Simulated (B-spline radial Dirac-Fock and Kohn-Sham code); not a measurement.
**What relativity does to the binding energies of Pa⁵⁴⁺**

System: Pa⁵⁴⁺ in the configuration 1s2 2s2 2p6 3s2 3p6 3d10 4s2 4p6 4d1.

Both columns are ΔSCF binding energies of the configuration average from a radial B-spline solver: non-relativistic Hartree-Fock with a point nucleus, and Dirac-Fock with a finite nucleus and the Coulomb interaction alone, averaged over the two j levels with weights 2j+1.

```
shell  Hartree-Fock (eV)  Dirac-Fock (eV)  shift (eV)  shift (%)
   1s           101735.5         116296.0   +14560.56     +14.31
   2s            20152.2          24190.9    +4038.78     +20.04
   2p            19565.8          20975.1    +1409.33      +7.20
   3s             7154.9           8248.4    +1093.49     +15.28
   3p             6879.3           7317.4     +438.08      +6.37
   3d             6377.4           6377.4       +0.02       0.00
   4s             3487.8           3873.1     +385.37     +11.05
   4p             3351.1           3515.0     +163.93      +4.89
   4d             3142.5           3160.1      +17.64      +0.56
```

Relativity binds 1s, 2s, 2p, 3s, 3p, 3d, 4s, 4p, 4d more strongly, among those listed most of all 2s in relative terms.

Values without a named source are computed, but for edge energies of neutral atoms, which are taken from tables.
